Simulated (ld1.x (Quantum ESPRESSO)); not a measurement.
# hydrogen: ultrasoft pseudisation with PBE, fully relativistic reference atom.

ld1.x (Quantum ESPRESSO) 7.5 was run on this input:

```
&input
   title='H', zed=1., rel=2, dft='PBE', iswitch=3,
   config='1s1 2p-2', rel_dist='average',
   nld=3, rlderiv=0.95, eminld=-2.0, emaxld=5.0, deld=0.02
 /
 &inputp
   pseudotype=3, tm=.true., lloc=1,
   nlcc=.false.,
   which_augfun='PSQ', rmatch_augfun_nc=.true.,
   file_pseudopw='H.UPF', file_wfcaegen='ae.wfc', file_wfcncgen='nc.wfc', file_beta='beta', file_chi='chi', file_wfcusgen='us.wfc'
 /
3
1S  1  0   1.00   0.00  0.65  0.85  0.0
1S  1  0   0.00   0.45  0.65  0.85  0.0
2P  2  1  -2.00   0.35  0.70  0.70  0.0
 &test
   configts(1)='1s1'
 /
```

Command:

```bash
ld1.x < H.in > H.out
```

Resulting log (shortened: banner, matrices, multipoles, cross overlaps and the repeated all-electron block are left out):

```
Program LD1 v.7.5
     --------------------------- All-electron run ----------------------------

     H
     dirac relativistic calculation

     atomic number is  1.00
     dft =PBE   lsd =0 sic =0 latt =0  beta=0.20 tr2=1.0E-14
     Exchange-correlation= PBE
                           (   1   4   3   4   0   0   0)
     mesh = 929 r(mesh) =  99.48432 a.u. xmin = -7.00 dx = 0.01250
     1 Ry =  13.60569312 eV, c = 137.03599908

     n l j   nl                  e(Ry)          e(Ha)          e(eV)
     Spin orbit split results
     1 0 0.5 1S 1( 1.00)        -0.4772        -0.2386        -6.4928
     Averaged results
     1 0     1S 1( 1.00)        -0.4772        -0.2386        -6.4928

     final scf error:  7.0E-15 reached in  24 iterations

     Etot =      -0.917858 Ry,      -0.458929 Ha,     -12.488092 eV

     Ekin =       0.894553 Ry,       0.447276 Ha,      12.171008 eV
     Encl =      -1.889296 Ry,      -0.944648 Ha,     -25.705176 eV
     Eh   =       0.579628 Ry,       0.289814 Ha,       7.886239 eV
     Exc  =      -0.502743 Ry,      -0.251371 Ha,      -6.840164 eV

     normalization and overlap integrals

     s(1S/1S) =  1.000000  <r> =   1.6358  <r2> =    3.6634  r(max) =   1.0253

     ------------------------ End of All-electron run ------------------------

     --------------------- Generating US pseudopotential ---------------------

      Generating local pot.: lloc=1, j= 0.50, matching radius rcloc =   0.7000

      Generating local pot.: lloc=1, j= 1.50, matching radius rcloc =   0.7000

     Fully relativistic calculation: |psi|^2

     Wfc 1S LC norm =  0.99998809 SC norm =  0.00000421 missing  0.00000770
      Wfc-us  1S rcutus= 0.839  Estimated cut-off energy=    62.05 Ry
      Wfc-us  1S rcutus= 0.839  Estimated cut-off energy=    64.21 Ry

     Q pseudized with Bessel functions
     Expected ecutrho=     326.1461 due to l1=  0   l2=  0

     ------------------- End of pseudopotential generation -------------------

     Computing logarithmic derivative in   0.94532
     Computing logarithmic derivative in   0.94532
     Computing the partial wave expansion
     R is outside the sphere for l=    0 j= 0.50
     R is outside the sphere for l=    0 j= 0.50
       no projector for channel:   1
       no projector for channel:   1

     ---------------------- Testing the pseudopotential ----------------------

     H
     dirac relativistic calculation

     atomic number is  1.00   valence charge is  1.00
     dft =PBE   lsd =0 sic =0 latt =0  beta=0.20 tr2=1.0E-14
     mesh = 929 r(mesh) =  99.48432 xmin = -7.00 dx = 0.01250

     n l  j  nl             e AE (Ry)       e PS (Ry)    De AE-PS (Ry)
     1 0 0.5 1S   1( 1.00)       -0.47721       -0.47721        0.00000

     eps = 6.5E-16  iter =  3

     Etot =      -0.917858 Ry,      -0.458929 Ha,     -12.488092 eV
     Etotps =    -0.917859 Ry,      -0.458930 Ha,     -12.488114 eV

     Ekin =       0.858523 Ry,       0.429261 Ha,      11.680799 eV
     Encl =      -1.827001 Ry,      -0.913500 Ha,     -24.857611 eV
     Ehrt =       0.579606 Ry,       0.289803 Ha,       7.885935 eV
     Ecxc =      -0.502652 Ry,      -0.251326 Ha,      -6.838924 eV
     Epseu=      -0.026336 Ry,      -0.013168 Ha,      -0.358313 eV

     ---------------------- End of pseudopotential test ----------------------
```

Generation and configuration tests took about 1.2 s on one core of a shared server CPU.

Transferability test of the new file with ld1.x, input:

```
&input
   title='H', zed=1., rel=2, dft='PBE', iswitch=2,
   config='1s1 2p-2', rel_dist='average'
 /
 &test
   file_pseudo='H.UPF', nconf=2,
   configts(1)='1s1',
   configts(2)='1s0.5'
 /
```

```bash
ld1.x < H.test.in > H.test.out
```

Pseudopotential blocks of its output, shortened (energy terms left out):

```
     ---------------------- Testing the pseudopotential ----------------------

     n l  j  nl             e AE (Ry)       e PS (Ry)    De AE-PS (Ry)
     1 0 0.5 1S   1( 1.00)       -0.47721       -0.47721        0.00000

     eps = 6.5E-16  iter =  3

     Etot =      -0.917858 Ry,      -0.458929 Ha,     -12.488093 eV
     Etotps =    -0.917859 Ry,      -0.458930 Ha,     -12.488114 eV

     ---------------------- End of pseudopotential test ----------------------

          ---------------------- Testing the pseudopotential ----------------------

     n l  j  nl             e AE (Ry)       e PS (Ry)    De AE-PS (Ry)
     1 0 0.5 1S   1( 0.50)       -0.93203       -0.93202       -0.00001

     eps = 2.1E-16  iter =  6

     Etot =      -0.567878 Ry,      -0.283939 Ha,      -7.726372 eV
     Etotps =    -0.567875 Ry,      -0.283938 Ha,      -7.726338 eV
     dEtot_ae =       0.349980 Ry
     dEtot_ps =       0.349984 Ry,   Delta E=      -0.000004 Ry

     ---------------------- End of pseudopotential test ----------------------
```
